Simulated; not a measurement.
Calculated with an electronic-structure code (gas phase, PBE0-D4/def2-TZVP geometries, no zero-point term in ΔE). CCSD(T)/CBS is the MP2 limit (def2-TZVPP, def2-QZVPP) plus CCSD(T) − MP2 in def2-TZVPP, frozen cores. Functionals use def2-TZVPP. For Ga outer-core shells are correlated without core-valence functions, which leaves a few kJ/mol of doubt a bond. Scalar relativity is left out up to krypton. One conformer a species, not always the lowest.

Consider the redistribution: `[SH][GaH][Cl]` + `CC(C)[O][Zn][Cl]` → `CC(C)[O][GaH][Cl]` + `[SH][Zn][Cl]`.

Task: Is it downhill or uphill in electronic energy at CCSD(T)/CBS, and by how much? (Estimate.)

Result: The calculation gave: Downhill: ΔE = -31.3 kJ/mol.

Task: What do these levels give: PBE-D4, r2SCAN-D4, PBE0-D4, ωB97M-V, B2PLYP, HF/def2-TZVPP? (Best estimate.)

Result: The calculation gave: PBE-D4 -27.0, r2SCAN-D4 -27.3, PBE0-D4 -30.2, ωB97M-V -32.6, B2PLYP -29.2, HF/def2-TZVPP -35.0 kJ/mol.

Largest T1 diagnostic among the species: 0.014.

In def2-TZVPP, CCSD(T) changes the Hartree–Fock value by +5.0 kJ/mol (the triples alone add +0.7 kJ/mol) and MP2 changes it by +3.9 kJ/mol. The D4 term adds −4.3 kJ/mol with B3LYP and −2.6 kJ/mol with PBE0; it sums over pairs of atoms, weighted by their polarisabilities, and B3LYP, whose exchange is more repulsive, gets the larger term. From PBE to PBE0 (25 % exact exchange), in def2-TZVPP and without D4, ΔE moves by −3.3 kJ/mol.

B3LYP here is the variant with VWN-RPA as its local correlation; programs differ in this.

Wall times of runs on species here (4 to 14 atoms): PBE0-D4/def2-TZVPP single point (4 runs), 1.2 to 8.5 s each on 2 to 4 threads, plus one NVIDIA H100 GPU for 2 of the runs; PBE0-D4/def2-TZVP vibrational analysis (3 runs), 20 s to 5.4 min each on 2 to 4 threads, plus one NVIDIA H100 GPU for one of the runs. They ran on AMD EPYC 7R13 or Arm Neoverse V2 (where recorded). Some hosts and some GPUs were shared with other jobs. The program was a development build.
